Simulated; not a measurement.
Reaction (substitution at a C–Si bond): `C=C[SiH](O)I` + `N[SiH3]` → `C=CN[SiH3]` + `O[SiH2]I`

Calculated with an electronic-structure code (gas phase, PBE0-D4/def2-TZVP geometries, no zero-point term in ΔE). CBS: MP2 limit from def2 TZ/QZ plus the TZ coupled-cluster correction, frozen cores. This one scheme is used for every species. Functionals use def2-TZVPP. B3LYP here is the variant with VWN-RPA as its local correlation; programs differ in this. def2 core potentials past Kr. For I outer-core shells are correlated without core-valence functions, which leaves a few kJ/mol of doubt a bond. One conformer a species, not always the lowest.

`C=C[SiH](O)I`:

```xyz
10

C    -1.347    0.066    1.029
C    -0.145    0.585    0.795
Si    0.786    0.236   -0.762
O     0.031   -0.875   -1.697
I     3.015   -0.569   -0.111
H    -1.897    0.270    1.943
H    -1.835   -0.584    0.308
H     0.306    1.234    1.544
H     0.981    1.435   -1.603
H     0.106   -1.797   -1.446
```

`N[SiH3]`:

```xyz
7

N     0.026   -0.976    0.429
Si    0.037    0.556   -0.352
H    -0.842   -1.478    0.528
H     0.620   -1.134    1.226
H    -0.703    0.422   -1.633
H    -0.590    1.681    0.407
H     1.452    0.929   -0.605
```

`C=CN[SiH3]`:

Z-matrix (Å, degrees):
```
Si
N 1 1.728
H 1 1.490 2 113.8
H 1 1.484 2 106.8 3 -119.9
H 1 1.485 2 108.6 3 120.0
C 2 1.382 1 125.6 3 -76.4
H 2 1.009 1 119.2 3 93.7
C 6 1.332 2 126.7 1 170.7
H 6 1.088 2 113.8 1 -10.2
H 8 1.085 6 122.0 2 -1.1
H 8 1.080 6 120.2 2 178.5
```

`O[SiH2]I`:

Cartesian coordinates in Å:
```
O 0.845 0.816 0.669
Si 0.090 -0.308 -0.247
I -2.170 -0.758 0.573
H 0.418 1.666 0.791
H -0.072 0.126 -1.654
H 0.889 -1.542 -0.132
```

| level | ΔE (kJ/mol) |
| --- | --- |
| LDA (SPW92) | 28.9 |
| B3LYP-D4 | 41.1 |
| r2SCAN0-D4 | 43.1 |
| ωB97X-V | 42.8 |
| B2PLYP | 42.5 |
| r2SCAN | 40.7 |
| CAM-B3LYP | 37.7 |
| SCS-MP2/def2-TZVPP | 47.9 |

(1) What does CCSD(T)/CBS give? (Estimate.)

Largest T1 diagnostic among the species: 0.012.

Answers

(1) The program gave: +51.1 kJ/mol. The listed levels differ from it by -22.2, -10.0, -8.0, -8.3, -8.6, -10.4, -13.4, -3.2 kJ/mol.

Leaving LDA and LC-ωPBE aside and taking each functional with its dispersion term where it has one, the values, not all of them listed here, spread over 9.7 kJ/mol, from PBE-D4 to ωB97M-V. LDA lies −6.1 kJ/mol from PBE without D4. From BLYP to BHLYP (50 % exact exchange), in def2-TZVPP and without D4, ΔE moves by +5.8 kJ/mol.

CCSD(T)/CBS has its own doubt, a few kJ/mol and more with outer-core shells, so smaller differences from it don't rank the levels.

Wall times of runs on species here (6 to 11 atoms): PBE-D4/def2-TZVPP single point (4 runs), 0.65 to 12 s each on 2 to 4 threads; PBE0-D4/def2-TZVPP single point (4 runs), 0.6 to 14 s each on 2 to 4 threads; B3LYP-D4/def2-TZVPP single point (4 runs), 0.85 to 15 s each on 2 to 4 threads; B97M-V/def2-TZVPP single point (4 runs), 2 to 24 s each on 2 to 4 threads; PBE0-D4/def2-TZVP relaxation (4 runs), 4 s to 1.9 min each on 2 to 4 threads, plus one NVIDIA H100 GPU for one of the runs; PBE0-D4/def2-TZVP vibrational analysis (4 runs), 15 s to 2.5 min each on 2 to 4 threads, plus one NVIDIA H100 GPU for one of the runs. They ran on various AMD EPYC and Arm Neoverse processors. The hosts and some GPUs were shared, so the times are rough. The program was a development build.
